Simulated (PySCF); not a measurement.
Cl4Fe (SMILES [Cl][Fe-]([Cl])([Cl])[Cl]), charge -1, sextet, geometry from GFN2-xTB (such geometries of metal compounds can be far from the true shape).

Input for PySCF:
```python
from pyscf import gto, scf

mol = gto.M(
    atom='''
Fe   -0.00000000   -0.00000000   -0.00000000
Cl    1.71855113   -0.56358205   -1.20848796
Cl    0.65566275    0.46239914    2.02182572
Cl   -0.95592471    1.74942799   -0.87016982
Cl   -1.41828916   -1.64824508    0.05683206
''',
    basis='6-31g',
    charge=-1,
    spin=5,
    verbose=4,
)

mf = scf.UHF(mol)
mf.kernel()
```

Task: What HOMO energy does HF/6-31G (PySCF) give?

Result: -7.96 eV

Task: What is the computed total energy (HF/6-31G)?

Result: -3100.463432 Ha

Task: Estimate the number of basis functions that HF/6-31G returns for this input.

Result: 79

Task: What nuclear repulsion energy does HF/6-31G give?

Result: 688.4404 Eh

These values belong to the state on which the SCF converged, which isn't shown to be the lowest.
